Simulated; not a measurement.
Charge is removed step by step from the 6p3/2 level of Rf3+, starting from [Hg] 5f14 6p(1/2: 2, 3/2: 4) 7s1. Method: Dirac Kohn-Sham, BLYP, spin-unpolarised, spherical densities, finite nucleus; Fermi nuclear charge, rms radius 5.95 fm (estimated from 0.836 A^(1/3) + 0.57 fm); computed with a radial shooting solver on a logarithmic mesh with Libxc functionals.

removed (e)  E - E(0) (eV)  eigenvalue (eV)  E minus straight line (eV)
0                    0.000          -56.562                       0.000
0.1                  5.724          -57.920                      -0.620
0.2                 11.584          -59.283                      -1.103
0.3                 17.581          -60.653                      -1.450
0.4                 23.715          -62.029                      -1.659
0.5                 29.987          -63.411                      -1.731
0.6                 36.397          -64.799                      -1.664
0.7                 42.947          -66.193                      -1.458
0.8                 49.636          -67.592                      -1.112
0.9                 56.466          -68.997                      -0.627
1                   63.436          -70.407                       0.000

Removing the whole electron costs 63.436 eV by Delta-SCF, against 56.562 eV from minus the eigenvalue at the starting occupation. Slater's transition state (half an electron removed) gives 63.411 eV. Integrating minus the eigenvalue over the occupation (Janak's theorem) gives 63.436 eV. The mean slope of the eigenvalue, de/dn, is 13.8 eV per electron.

Time and hardware: 11 timed runs behind this needed 0.21 to 0.22 s of wall time each (median 0.21 s), on one thread (processor not recorded).
